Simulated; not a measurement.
Hg4+, 76 electrons, occupied as [Kr] 4d10 4f14 5s1.5 5p6 5d8 6s0.5 (fractional occupations, a model configuration).

All-electron calculation, scalar-relativistic Kohn-Sham, PBE, spin-polarised, spherical densities, finite nucleus; open shells are filled with parallel spins first (spin-orbit coupling, left out, can overturn this in heavy ions); Fermi nuclear charge, rms radius 5.4648 fm. Program: a radial shooting solver on a logarithmic mesh with Libxc functionals.

Energy parts (eV):
part                       energy
total                  -533656.82
kinetic                 598696.23
electron-nucleus      -1324999.12
Hartree                 202669.74
exchange-correlation    -10023.66

Orbitals (lengths in bohr, moments of r in powers of bohr; <r^-3> diverges for s and p1/2):
| orbital | occ. | eigenvalue (eV) | <r^-3> | <r^2> | <r^4> | <r> |
|---|---|---|---|---|---|---|
| 1s up | 1 | -83192.44 | - | 0.0003809 | 3.995e-07 | 0.01659 |
| 1s down | 1 | -83192.32 | - | 0.0003809 | 3.995e-07 | 0.01659 |
| 2s up | 1 | -14791.89 | - | 0.005797 | 0.00005825 | 0.06994 |
| 2s down | 1 | -14791.62 | - | 0.005797 | 0.00005825 | 0.06994 |
| 2p up | 3 | -12767.71 | 26780 | 0.004898 | 0.00004760 | 0.06328 |
| 2p down | 3 | -12767.48 | 26780 | 0.004898 | 0.00004760 | 0.06328 |
| 3s up | 1 | -3552.902 | - | 0.03734 | 0.002100 | 0.1807 |
| 3s down | 1 | -3552.750 | - | 0.03734 | 0.002100 | 0.1807 |
| 3p up | 3 | -2967.736 | 6155 | 0.03848 | 0.002319 | 0.1821 |
| 3p down | 3 | -2967.574 | 6155 | 0.03848 | 0.002319 | 0.1821 |
| 3d up | 5 | -2350.898 | 759.1 | 0.03187 | 0.001781 | 0.1650 |
| 3d down | 5 | -2350.679 | 759.1 | 0.03187 | 0.001781 | 0.1650 |
| 4s up | 1 | -824.7738 | - | 0.1798 | 0.04665 | 0.3993 |
| 4s down | 1 | -824.4535 | - | 0.1798 | 0.04662 | 0.3992 |
| 4p up | 3 | -632.8100 | 1492 | 0.2056 | 0.06245 | 0.4254 |
| 4p down | 3 | -632.4886 | 1492 | 0.2055 | 0.06236 | 0.4253 |
| 4d up | 5 | -404.6932 | 161.5 | 0.2326 | 0.08553 | 0.4488 |
| 4d down | 5 | -404.3077 | 161.6 | 0.2323 | 0.08522 | 0.4485 |
| 5s up | 1 | -173.0487 | - | 0.8970 | 1.155 | 0.8951 |
| 5s down | 0.5 | -171.1941 | - | 0.8940 | 1.148 | 0.8935 |
| 4f up | 7 | -151.7554 | 31.78 | 0.2795 | 0.1564 | 0.4816 |
| 4f down | 7 | -151.2409 | 31.87 | 0.2779 | 0.1541 | 0.4805 |
| 5p up | 3 | -120.6121 | 269.5 | 1.172 | 2.027 | 1.020 |
| 5p down | 3 | -118.5634 | 271.1 | 1.170 | 2.022 | 1.019 |
| 5d up | 5 | -60.5926 | 19.47 | 1.982 | 6.287 | 1.316 |
| 5d down | 3 | -58.4847 | 19.41 | 1.999 | 6.441 | 1.320 |
| 6s up | 0.5 | -47.5156 | - | 4.810 | 32.76 | 2.079 |
| 6s down | 0 | -46.0148 | - | 4.898 | 33.98 | 2.098 |
| 6p up | 0 | -35.5768 | 43.56 | 6.855 | 66.60 | 2.481 |
| 6p down | 0 | -34.3629 | 41.98 | 6.981 | 69.06 | 2.505 |
| 6d up | 0 | -22.2700 | 3.189 | 12.59 | 224.4 | 3.359 |
| 5f up | 0 | -19.4351 | 0.6508 | 9.393 | 145.6 | 2.850 |

The highest occupied level is 6s up at -47.516 eV. Spin moment in Bohr magnetons: 3. The spin density at the nucleus is 1041.6 e/bohr^3 (1s 3.0, 2s -0.9, 3s 0.6, 4s 2.2, 5s 880.0, 6s 156.7).

Timing: the run behind this took 0.29 s on one thread (processor not recorded).
